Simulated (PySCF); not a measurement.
Match the calculated data to a structure.

All candidates are C5H6ClNO2.

* Rotational structure: rotational constants A, B, C: 3.152, 0.886, 0.703 GHz [GFN2-xTB]
* UV, first state: lowest singlet excitation: 4.77 eV (260 nm, f = 0.021) [TDDFT wB97X-D/def2-SVPD]
* Dipole: 1.27 D [wB97X-D/def2-SVPD]
* UV, strongest line: among the 8 lowest singlet transitions: S7 at 6.79 eV (183 nm, f = 0.149) [TDDFT wB97X-D/def2-SVPD]
* Triplet: lowest triplet excitation (Tamm–Dancoff): 3.67 eV [TDA wB97X-D/def2-SVPD]
* Polarisability: 89.6 au [wB97X-D/def2-SVPD]

Gas-phase values; electronic properties from PySCF, density fitting. Levels stand in brackets. Isolated species at its GFN2-xTB geometry, gas phase.

Question: Which candidate is it?
A. `C=C(Cl)O/C=C/NC=O`
B. `NC(=O)[C@H]1C=C(Cl)CO1`
C. `Cc1cocc(Cl)[nH]o1`

Answer: C. It is `Cc1cocc(Cl)[nH]o1`. Numbering: `[CH3:1][c:2]1[cH:3][o:4][cH:5][c:6]([Cl:7])[nH:8][o:9]1`. Its formula, C5H6ClNO2, gives 3 degrees of unsaturation: 1 ring and 2 π bonds in the structure found (Kekulé form). The optimised geometry has point group C1 and is an asymmetric top.

The others, at the same levels:
- `NC(=O)[C@H]1C=C(Cl)CO1` fails: its computed lowest singlet excitation is 5.66 eV (219 nm, f = 0.025) (against 4.77 eV), lowest triplet excitation (Tamm–Dancoff) is 4.25 eV (against 3.67 eV) and strongest line among the 8 lowest singlet transitions is S5 at 7.19 eV (172 nm, f = 0.165) (against S7 at 6.79 eV).
- `C=C(Cl)O/C=C/NC=O` fails: its computed lowest singlet excitation is 5.42 eV (229 nm, f = 0.887) (against 4.77 eV), static isotropic polarisability is 101.7 au (against 89.6 au) and rotational constant A is 4.200 GHz (against 3.152 GHz).

Each candidate is one conformer, not necessarily the lowest. Dipoles, sizes and rotational constants follow the conformer. The torsions of the flexible species, by atom-mapped SMILES:
- `[NH2:1][C:2](=[O:3])[C@H:4]1[CH:5]=[C:6]([Cl:7])[CH2:8][O:9]1`: N1–C2–C4–C5 -120°, H–N1–C2–O3 3°, H–N1–C2–O3 176°
- `[CH2:1]=[C:2]([Cl:3])[O:4]/[CH:5]=[CH:6]/[NH:7][CH:8]=[O:9]`: C1–C2–O4–C5 -176°, C2–O4–C5–C6 -178°, C5–C6–N7–C8 -179°, C6–N7–C8–O9 0°

Cost: 3 timed runs behind this (TDDFT wB97X-D/def2-SVPD; inputs of 15 atoms) needed 2.7 to 3.1 min of wall time each, on one thread of Intel Xeon at 2.5 GHz. The hosts were shared, so the times are rough.
